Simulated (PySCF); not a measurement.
How methods differ on the excitation energy of Po²⁺

Po²⁺ [Xe] 4f14 5d10 6s2 6p2 (3P) → Po²⁺ [Xe] 4f14 5d10 6s2 6p1 7s1 (3P), as a difference of total energies. Computed with PySCF 2.14 in aug-cc-pwCVTZ-DK3 (11s10p8d5f1g, 125 functions), with scalar relativity by spin-free X2C-1e. The calculations carry no spin-orbit coupling.

| method | excitation energy (cm⁻¹) |
| --- | --- |
| UHF | 93898 |
| PW91 | 91477 |
| TPSS | 92063 |

Spin-orbit coupling is strong in these open shells (close to jj coupling). The scalar numbers leave it out and a first-order estimate fails, so it can dominate the gap to the real levels.

The promoted electron is Rydberg-like, and one or two diffuse shells describe it only roughly, which tends to raise the upper state.
